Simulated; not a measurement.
Question: Charge is removed step by step from the 6p3/2 level of Rf+, starting from [Hg] 5f14 6p(1/2: 2, 3/2: 4) 6d1 7s2. Code: a radial shooting solver on a logarithmic mesh with Libxc functionals. Model: Dirac Kohn-Sham, LDA (Slater exchange, Perdew-Wang correlation), spin-unpolarised, spherical densities, finite nucleus; open shells fill j = l - 1/2 first; Fermi nuclear charge, rms radius 5.95 fm (estimated from 0.836 A^(1/3) + 0.57 fm). At the starting occupation the eigenvalue is -37.350 eV. Estimate the energy to remove one whole electron from this level, the eigenvalue at the end, and how far E(n) bends from a straight line.

Answer: Delta-SCF 43.317 eV; final eigenvalue -49.466 eV; the deviation from the straight line is -1.516 eV at 0.5 electron removed, the largest on the grid computed. Slater's transition state (half an electron removed) gives 43.272 eV. Integrating minus the eigenvalue over the occupation (Janak's theorem) gives 43.317 eV. The mean slope of the eigenvalue, de/dn, is 12.1 eV per electron.

Time and hardware: 11 timed runs behind this needed 0.27 to 0.28 s of wall time each (median 0.27 s), on one thread (processor not recorded).
